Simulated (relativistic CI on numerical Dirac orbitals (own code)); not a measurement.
Computed by Dirac-Coulomb-Breit CI, orbitals from a KLI potential per configuration, model QED, unscaled Slater integrals (own radial code, finite nucleus).

CI space (outside the closed core 1s2): 2s, 2p, 3s, 3p, 3d, 4s, 4p, 4d, 4f, 5s, 5p, 5d, 5f, 5g, 6s, 6p, 6d. Levels of other configurations are missing.

At this charge energies of transitions that change n are usually good to better than 1 %, and those within a shell (Δn = 0) to a few per cent.

Outline of the computed level scheme of Db CIII. Lowest level of each configuration: 2s 2S_1/2 at 0.0 eV; 2p 2P°_1/2 at 333.0 eV; 3s 2S_1/2 at 26609.3 eV; 3p 2P°_1/2 at 26689.0 eV; 3d 2D_3/2 at 29150.1 eV; 4s 2S_1/2 at 35503.0 eV; 4p 2P°_1/2 at 35533.4 eV; 4d 2D_3/2 at 36554.2 eV; 4f 2F°_5/2 at 36792.5 eV.

Some strong electric-dipole decays among the lowest 15 levels: 3d 2D_3/2 → 2p 2P°_1/2 (7.6e+15 s⁻¹); 3d 2D_5/2 → 2p 2P°_3/2 (7.1e+15 s⁻¹); 3p 2P°_1/2 → 2s 2S_1/2 (4.2e+15 s⁻¹); 4d 2D_3/2 → 2p 2P°_1/2 (2.9e+15 s⁻¹); 4d 2D_5/2 → 2p 2P°_3/2 (2.3e+15 s⁻¹); 4p 2P°_1/2 → 2s 2S_1/2 (1.7e+15 s⁻¹); 3s 2S_1/2 → 2p 2P°_3/2 (1.6e+15 s⁻¹); 4f 2F°_5/2 → 3d 2D_3/2 (1.6e+15 s⁻¹).

Timing: the run behind this took 0.99 s of wall time on one thread (processor not recorded).
